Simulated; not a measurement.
Results of a calculation; reference values are marked as such.
Md1.3+, configuration [Rn] 5f13 7s0.7 (fractional occupations, a model configuration). Code: a radial shooting solver on a logarithmic mesh with Libxc functionals. Model: Dirac Kohn-Sham, PBE, spin-unpolarised, spherical densities, point nucleus; open shells are shared between the two j in proportion to 2j + 1.

Unscreened Slater integrals over Kohn-Sham orbitals (cm^-1). Large and small components are both included.

\begin{tabular}{lr}
integral & value \\ \hline
F0(7s1/2,7s1/2) & 58698 \\
F0(7s1/2,5f7/2) & 74287 \\
G3(7s1/2,5f7/2) & 4259.4 \\
F0(7s1/2,5f5/2) & 74530 \\
G3(7s1/2,5f5/2) & 3890.9 \\
F0(7s1/2,6p3/2) & 71401 \\
G1(7s1/2,6p3/2) & 9923.6 \\
F0(5f7/2,5f7/2) & 182210 \\
F2(5f7/2,5f7/2) & 88718 \\
F4(5f7/2,5f7/2) & 57513 \\
F6(5f7/2,5f7/2) & 42104 \\
F0(5f7/2,5f5/2) & 185640 \\
F2(5f7/2,5f5/2) & 90585 \\
F4(5f7/2,5f5/2) & 58797 \\
G2(5f7/2,5f5/2) & 90419 \\
G4(5f7/2,5f5/2) & 58711 \\
G6(5f7/2,5f5/2) & 43014 \\
F0(5f7/2,6p3/2) & 136750 \\
F2(5f7/2,6p3/2) & 56968 \\
G2(5f7/2,6p3/2) & 35711 \\
G4(5f7/2,6p3/2) & 26263 \\
F0(5f5/2,5f5/2) & 189230 \\
F2(5f5/2,5f5/2) & 92646 \\
F4(5f5/2,5f5/2) & 60235 \\
F0(5f5/2,6p3/2) & 138120 \\
F2(5f5/2,6p3/2) & 56317 \\
G2(5f5/2,6p3/2) & 33789 \\
G4(5f5/2,6p3/2) & 25087 \\
F0(6p3/2,6p3/2) & 118910 \\
F2(6p3/2,6p3/2) & 64603 \\
\end{tabular}

Cost: the run behind this needed 0.3 s (wall time) on one thread (processor not recorded).
